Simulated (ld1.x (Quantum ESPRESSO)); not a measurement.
**Building the PAW potential for Tc (PBEsol, fully relativistic).**

Tc, PAW, made with ld1.x (Quantum ESPRESSO) 7.5 (PBEsol, fully relativistic). Core [Ar] 3d10, reference 4s2 4p6 4d5 5s1.5 5p0.5. Waves: 4s (bound): rcut 1.45, rcutus 1.55 bohr; 5s (bound): rcut 1.45, rcutus 1.55 bohr; 4p (bound): rcut 1.80, rcutus 2.10 bohr; 5p (bound): rcut 1.80, rcutus 2.10 bohr; 4d (bound): rcut 1.50, rcutus 2.10 bohr; 4d channel at 0.85 Ry: rcut 1.50, rcutus 2.10 bohr. Local part: all-electron potential smoothed inside 1.50 bohr (lloc = -1). Core correction: Bessel-smoothed model core inside 0.90 bohr. Augmentation charge: PSQ, inside the norm-conserving radii.

Open shells are filled in proportion to 2j + 1 (rel_dist='average').

All-electron outer shells of the reference configuration (PBEsol, scalar-relativistic, ld1.x):

```
shell  level (eV)  outermost node (bohr)  outermost maximum (bohr)
   3p     -416.44                   0.16                      0.36
   3d     -250.63                      –                      0.31
   4s      -74.07                   0.50                      0.95
   4p      -46.06                   0.51                      1.03
   4d       -7.38                   0.50                      1.27
   5s       -5.57                   1.28                      2.72
   5p       -1.76                   1.45                      3.58
```

Question: Is a potential produced?

Answer: No. ld1.x (Quantum ESPRESSO) 7.5 stopped with "find_q: problem finding q": no Bessel wave vectors were found for the pseudised augmentation function at its matching radius.

Timing: the run behind this lasted 0.25 s of wall time on one thread (processor not recorded).
